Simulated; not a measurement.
Neutral tennessine, 117 electrons, occupied as [Rn] 5f14 6d8 7s2 7p5 6f2 (a chosen configuration; the ground configuration is not known). Calculated with a radial shooting solver on a logarithmic mesh with Libxc functionals: scalar-relativistic Kohn-Sham, r2SCAN, spin-polarised, spherical densities, finite nucleus; open shells are filled with parallel spins first (spin-orbit coupling, left out, can overturn this in heavy ions); meta-GGA in the generalised Kohn-Sham scheme; Fermi nuclear charge, rms radius 6.13 fm (estimated from 0.836 A^(1/3) + 0.57 fm).

Normalised radial functions P(r) = r R(r), r in bohr:

```
   r/bohr * 6d up, o 6f up (the largest magnitude, 1.04, reaches the edge; | marks zero, & curves that meet)
 0.002163                             &
 0.002579                             &
   0.0031                             &
 0.003697                             &
 0.004444                             &
 0.005299                             &
  0.00637                             &
 0.007595                             &
  0.00913                             &
  0.01089                             &
  0.01298                             o*
   0.0156                             o*
  0.01861                             o *
  0.02237                             o *
  0.02667                             o  *
  0.03206                             o   *
  0.03823                             o    *
  0.04595                             o      *
  0.05479                             o      *
  0.06534                             |o     *
  0.07853                             |o    *
  0.09365                             |o  *
   0.1126                             * o
   0.1342                        *    | o
   0.1613                    *        | o
   0.1924                   *         | o
   0.2313                      *      |o
   0.2758                            *o
   0.3288                            o|      *
   0.3953                          o  |            *
   0.4713                          o  |             *
   0.5665                          o  |       *
   0.6756                          * o|
    0.812              *              |o
   0.9683     *                       |  o
    1.164  *                          |    o
    1.388    *                        |     o
    1.655          *                  |      o
    1.989                 *           |       o
    2.372                      *      |       o
    2.851                          *  |       o
      3.4                            *|      o
    4.087                             *      o
    4.873                             *      o
    5.858                             *      o
    6.985                             *      o
    8.329                             *      o
    10.01                             *     o
    11.94                             *     o
    14.35                             *    o
    17.11                             *   o
    20.57                             * o
    24.53                             *o
    29.48                             &
    35.16                             &
```

6d up: eigenvalue -48.902 eV, 3 radial nodes at r = 0.112, 0.281, 0.644 bohr, <r> = 1.31 bohr, 90 % of the charge inside 1.89 bohr. 6f up: eigenvalue -0.431 eV, 2 radial nodes at r = 0.271, 0.775 bohr, <r> = 8.67 bohr, 90 % of the charge inside 15.9 bohr.

Cost: the run behind this took 0.45 s (wall time) on one thread (processor not recorded).
